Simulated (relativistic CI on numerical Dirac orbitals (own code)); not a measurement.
Energy levels of Cn⁵⁶⁺

These numbers are calculated, not measured: Dirac-Coulomb-Breit CI, orbitals from a KLI potential per configuration, a model potential for QED, unscaled Slater integrals (own radial code, finite nucleus).

CI space (outside the closed core [Ar] 3d10): 4s2 4p6 4d10 4f10, 4s2 4p6 4d9 4f11, 4s2 4p6 4d8 4f12, 4s2 4p6 4d10 4f9 5s, 4s2 4p5 4d10 4f11, 4s2 4p6 4d10 4f8 5s2, 4s2 4p4 4d10 4f12, 4s 4p6 4d10 4f11, 4s2 4p5 4d9 4f12, 4p6 4d10 4f12, 4s 4p6 4d9 4f12. Levels of other configurations are missing.

| No. | Configuration | Term | J | E (10³ cm⁻¹) | % | jj configuration (%) |
| --- | --- | --- | --- | --- | --- | --- |
| 41 | 4s2 4p6 4d10 4f10 | 3D | 2 | 637.2 | 43 | 4f5/2^5 4f7/2^5 (88) |
| 42 | 4s2 4p6 4d10 4f10 | 3P | 1 | 644.6 | 54 | 4f5/2^5 4f7/2^5 (92) |
| 43 | 4s2 4p6 4d10 4f10 | 3H | 5 | 648.3 | 48 | 4f5/2^5 4f7/2^5 (95) |
| 44 | 4s2 4p6 4d10 4f10 | 5I | 5 | 672.8 | 34 | 4f5/2^4 4f7/2^6 (94) |
| 45 | 4s2 4p6 4d10 4f10 | 3K | 7 | 679.5 | 27 | 4f5/2^4 4f7/2^6 (96) |
| 46 | 4s2 4p6 4d10 4f10 | 5I | 4 | 682.6 | 29 | 4f5/2^4 4f7/2^6 (97) |
| 47 | 4s2 4p6 4d10 4f10 | 3K | 8 | 683.2 | 39 | 4f5/2^4 4f7/2^6 (98) |
| 48 | 4s2 4p6 4d10 4f10 | 5F | 2 | 689.4 | 64 | 4f5/2^4 4f7/2^6 (98) |
| 49 | 4s2 4p6 4d10 4f10 | 3G | 3 | 698.3 | 38 | 4f5/2^4 4f7/2^6 (99) |
| 50 | 4s2 4p6 4d10 4f10 | 5S | 2 | 713.5 | 35 | 4f5/2^4 4f7/2^6 (97) |
| 51 | 4s2 4p6 4d10 4f10 | 3P | 1 | 713.8 | 58 | 4f5/2^4 4f7/2^6 (92) |
| 52 | 4s2 4p6 4d10 4f10 | 3M | 9 | 714.6 | 79 | 4f5/2^4 4f7/2^6 (100) |
| 53 | 4s2 4p6 4d10 4f10 | 5G | 4 | 718.8 | 46 | 4f5/2^4 4f7/2^6 (98) |
| 54 | 4s2 4p6 4d10 4f10 | 3G | 4 | 722.9 | 25 | 4f5/2^4 4f7/2^6 (98) |
| 55 | 4s2 4p6 4d10 4f10 | 3K | 6 | 729.2 | 44 | 4f5/2^4 4f7/2^6 (97) |
| 56 | 4s2 4p6 4d10 4f10 | 1L | 8 | 731.5 | 40 | 4f5/2^4 4f7/2^6 (97) |
| 57 | 4s2 4p6 4d10 4f10 | 3F | 2 | 739.1 | 36 | 4f5/2^4 4f7/2^6 (97) |
| 58 | 4s2 4p6 4d10 4f10 | 5D | 3 | 743.5 | 33 | 4f5/2^4 4f7/2^6 (98) |
| 59 | 4s2 4p6 4d10 4f10 | 3K | 7 | 746.5 | 35 | 4f5/2^4 4f7/2^6 (97) |
| 60 | 4s2 4p6 4d10 4f10 | 3I | 5 | 748.0 | 41 | 4f5/2^4 4f7/2^6 (96) |
| 61 | 4s2 4p6 4d10 4f10 | 3P | 0 | 751.6 | 74 | 4f5/2^4 4f7/2^6 (89) |
| 62 | 4s2 4p6 4d10 4f10 | 3I | 6 | 761.1 | 43 | 4f5/2^4 4f7/2^6 (97) |
| 63 | 4s2 4p6 4d10 4f10 | 1N | 10 | 779.7 | 80 | 4f5/2^4 4f7/2^6 (99) |
| 64 | 4s2 4p6 4d10 4f10 | 3H | 4 | 781.2 | 39 | 4f5/2^4 4f7/2^6 (99) |
| 65 | 4s2 4p6 4d10 4f10 | 3H | 5 | 782.3 | 47 | 4f5/2^4 4f7/2^6 (97) |
| 66 | 4s2 4p6 4d10 4f10 | 5D | 2 | 793.5 | 55 | 4f5/2^4 4f7/2^6 (98) |
| 67 | 4s2 4p6 4d10 4f10 | 3F | 3 | 801.0 | 53 | 4f5/2^4 4f7/2^6 (97) |
| 68 | 4s2 4p6 4d10 4f10 | 3K | 6 | 805.7 | 49 | 4f5/2^4 4f7/2^6 (98) |
| 69 | 4s2 4p6 4d10 4f10 | 1L | 8 | 812.7 | 53 | 4f5/2^4 4f7/2^6 (98) |
| 70 | 4s2 4p6 4d10 4f10 | 3G | 4 | 815.0 | 40 | 4f5/2^4 4f7/2^6 (99) |
| 71 | 4s2 4p6 4d10 4f10 | 3G | 5 | 832.7 | 46 | 4f5/2^4 4f7/2^6 (93) |
| 72 | 4s2 4p6 4d10 4f10 | 3I | 7 | 838.0 | 59 | 4f5/2^4 4f7/2^6 (99) |
| 73 | 4s2 4p6 4d10 4f10 | 5D | 0 | 843.1 | 47 | 4f5/2^4 4f7/2^6 (95) |
| 74 | 4s2 4p6 4d10 4f10 | 1F | 3 | 843.1 | 45 | 4f5/2^4 4f7/2^6 (96) |
| 75 | 4s2 4p6 4d10 4f10 | 3I | 5 | 862.6 | 61 | 4f5/2^4 4f7/2^6 (97) |
| 76 | 4s2 4p6 4d10 4f10 | 1D | 2 | 870.9 | 51 | 4f5/2^4 4f7/2^6 (92) |
| 77 | 4s2 4p6 4d10 4f10 | 1I | 6 | 875.6 | 65 | 4f5/2^4 4f7/2^6 (95) |
| 78 | 4s2 4p6 4d10 4f10 | 3G | 3 | 884.0 | 57 | 4f5/2^4 4f7/2^6 (98) |
| 79 | 4s2 4p6 4d10 4f10 | 3F | 4 | 890.4 | 35 | 4f5/2^4 4f7/2^6 (95) |
| 80 | 4s2 4p6 4d10 4f10 | 3D | 1 | 918.7 | 46 | 4f5/2^4 4f7/2^6 (90) |
| 81 | 4s2 4p6 4d10 4f10 | 3H | 4 | 956.4 | 70 | 4f5/2^4 4f7/2^6 (95) |
| 82 | 4s2 4p6 4d10 4f10 | 3F | 2 | 959.3 | 59 | 4f5/2^4 4f7/2^6 (96) |
| 83 | 4s2 4p6 4d10 4f10 | 3H | 6 | 976.8 | 78 | 4f5/2^4 4f7/2^6 (98) |
| 84 | 4s2 4p6 4d10 4f10 | 3H | 5 | 984.3 | 45 | 4f5/2^3 4f7/2^7 (97) |
| 85 | 4s2 4p6 4d10 4f10 | 5I | 4 | 1006.7 | 30 | 4f5/2^3 4f7/2^7 (93) |
| 86 | 4s2 4p6 4d10 4f10 | 3D | 1 | 1026.0 | 45 | 4f5/2^3 4f7/2^7 (93) |
| 87 | 4s2 4p6 4d10 4f10 | 1G | 4 | 1036.7 | 75 | 4f5/2^4 4f7/2^6 (95) |
| 88 | 4s2 4p6 4d10 4f10 | 3G | 3 | 1036.7 | 48 | 4f5/2^3 4f7/2^7 (99) |
| 89 | 4s2 4p6 4d10 4f10 | 5G | 2 | 1041.5 | 27 | 4f5/2^3 4f7/2^7 (97) |
| 90 | 4s2 4p6 4d10 4f10 | 3M | 8 | 1044.1 | 39 | 4f5/2^3 4f7/2^7 (98) |
| 91 | 4s2 4p6 4d10 4f10 | 3L | 7 | 1044.8 | 35 | 4f5/2^3 4f7/2^7 (97) |
| 92 | 4s2 4p6 4d10 4f10 | 1I | 6 | 1050.2 | 32 | 4f5/2^3 4f7/2^7 (94) |
| 93 | 4s2 4p6 4d10 4f10 | 3F | 3 | 1050.5 | 47 | 4f5/2^3 4f7/2^7 (99) |
| 94 | 4s2 4p6 4d10 4f10 | 3P | 2 | 1078.4 | 30 | 4f5/2^3 4f7/2^7 (94) |
| 95 | 4s2 4p6 4d10 4f10 | 3H | 5 | 1096.7 | 28 | 4f5/2^3 4f7/2^7 (98) |
| 96 | 4s2 4p6 4d10 4f10 | 1G | 4 | 1122.5 | 34 | 4f5/2^3 4f7/2^7 (97) |
| 97 | 4s2 4p6 4d10 4f10 | 3P | 1 | 1159.2 | 64 | 4f5/2^3 4f7/2^7 (99) |
| 98 | 4s2 4p6 4d10 4f10 | 1D | 2 | 1161.9 | 88 | 4f5/2^4 4f7/2^6 (93) |
| 99 | 4s2 4p6 4d10 4f10 | 1I | 6 | 1200.9 | 43 | 4f5/2^3 4f7/2^7 (97) |
| 100 | 4s2 4p6 4d10 4f10 | 3G | 4 | 1211.2 | 34 | 4f5/2^3 4f7/2^7 (96) |
| 101 | 4s2 4p6 4d10 4f10 | 3F | 3 | 1237.9 | 40 | 4f5/2^3 4f7/2^7 (98) |
| 102 | 4s2 4p6 4d10 4f10 | 1S | 0 | 1240.5 | 84 | 4f5/2^4 4f7/2^6 (91) |
| 103 | 4s2 4p6 4d10 4f10 | 3P | 2 | 1248.6 | 43 | 4f5/2^3 4f7/2^7 (93) |
| 104 | 4s2 4p6 4d10 4f10 | 3H | 5 | 1254.6 | 41 | 4f5/2^3 4f7/2^7 (96) |
| 105 | 4s2 4p6 4d10 4f10 | 3H | 4 | 1353.2 | 42 | 4f5/2^2 4f7/2^8 (97) |
| 106 | 4s2 4p6 4d10 4f10 | 3F | 2 | 1405.9 | 40 | 4f5/2^2 4f7/2^8 (96) |
| 107 | 4s2 4p6 4d10 4f10 | 3P | 0 | 1551.6 | 57 | 4f5/2^2 4f7/2^8 (95) |
| 108 | 4d9 4f11(4I°) | 5L° | 10 | 3979.9 | 80 | 4d5/2^5 4f7/2^5 (95) |
| 109 | 4d9 4f11(4I°) | 5K° | 9 | 4002.9 | 61 | 4d5/2^5 4f7/2^5 (98) |
| 110 | 4d9 4f11(2G°) | 3I° | 7 | 4027.8 | 48 | 4d5/2^5 4f7/2^5 (98) |

Energies count from the lowest computed level; ° marks odd parity. Percentages are summed over parent terms; the parents shown are those of the largest component, closed shells are left out there. Filled j subshells are mostly left out of the jj labels.

The mean weight of the leading LS term, summed over parents, in these 70 levels is 48 %, and that of the leading jj configuration (from the same eigenvectors) 96 %, so jj coupling describes them better and the LS labels are nominal.

At this charge energies of transitions that change n are usually good to better than 1 %, and those within a shell (Δn = 0) to a few per cent.

LS names give the leading component of a level, which can be under half, so a name can repeat, a term be missing and a line seem to break the LS rules.

Timing: the calculation behind this took 2.3 s (wall time) on one thread (processor not recorded).
